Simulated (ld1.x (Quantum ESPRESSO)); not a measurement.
## Plane-wave convergence, TM potential for cobalt

```json
{
 "Element": "cobalt (Co)",
 "Generator": "ld1.x (Quantum ESPRESSO) 7.5",
 "Type": "norm-conserving Troullier–Martins (Kleinman–Bylander form)",
 "Functional": "PBE",
 "Relativity": "scalar-relativistic",
 "Frozen core": "[Ne]",
 "Valence charge": "17",
 "Reference configuration": "3s2 3p6 3d7.5 4s1.5 4p0",
 "Partial waves": "3s (bound): rc 1.05 bohr; 3d (bound): rc 1.35 bohr; 4f channel at 0.35 Ry: rc 1.45 bohr; 3p (bound): rc 1.10 bohr",
 "Local potential": "the p channel",
 "Core correction": "none"
}
```

Occupied shells without a wave of their own: 4s. They enter only through the test configuration that unscreens the potential.

The pseudo-atom Hamiltonian at the reference potential is diagonalised in spherical Bessel functions j_l(qr) that vanish at 20 bohr, with q² up to the cutoff. All-electron valence levels (Ry): 3s -7.3358, 4s -0.3594, 3d -0.4442, 3p -4.6389, 4p -0.0754.

Problem. How do the lowest levels (Ry) of each channel move with the cutoff, and are there ghosts?

Solution.

```csv
cutoff (Ry),s #1,s #2,s #3,d #1,d #2,f #1,p #1,p #2,Σ f·Δε (mRy)
8,-6.3490,-0.2737,0.0141,0.0592,0.1421,0.1110,-1.4104,-0.0076,25270.7
18,-7.1219,-0.3627,0.0049,0.0587,0.1396,0.1110,-3.1657,-0.0410,13055.9
30,-7.1401,-0.3682,0.0043,0.0581,0.1360,0.1110,-4.1877,-0.0629,6874.5
50,-7.2804,-0.3714,0.0040,0.0415,0.0844,0.1110,-4.5949,-0.0744,4021.6
80,-7.3267,-0.3731,0.0039,-0.3211,0.0617,0.1110,-4.6382,-0.0762,947.3
120,-7.3308,-0.3734,0.0039,-0.4416,0.0612,0.1110,-4.6386,-0.0762,31.8
180,-7.3355,-0.3738,0.0038,-0.4440,0.0612,0.1110,-4.6389,-0.0762,2.3
300,-7.3358,-0.3738,0.0038,-0.4442,0.0612,0.1110,-4.6389,-0.0762,0.1
400,-7.3358,-0.3738,0.0038,-0.4442,0.0612,0.1110,-4.6389,-0.0762,0.0
```

Result: no extra level below or beside the all-electron valence levels (s, d, f, p tested); 10 mRy is reached at 140 Ry and 1 mRy at 230 Ry.

Its largest configuration-test error is -866 meV.

The run behind this needed 1.5 s (wall time) on one thread (processor not recorded).
